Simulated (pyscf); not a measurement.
Single points on ωB97X-D3(BJ)/def2-SVP structures (PySCF, gas phase).

**Question.** Estimate the classical barrier height and the reaction energy of •H₂Si–Si(Cl)(Cl)–Cl -> Cl–SiH₂–Si•(Cl)–Cl at ωB97M-D3(BJ)/def2-TZVP. The step runs on the doublet surface, breaks Cl–Si and forms Cl–Si; take the reactant's lowest minimum found as zero.

**Answer.** ΔE‡ = 2.17 eV, ΔE = +0.05 eV. Zero-point energy shifts the barrier by -0.03 eV. It is a group migration, with an imaginary mode of 1273i cm⁻¹. One saddle was located; it need not be the lowest between these sides.
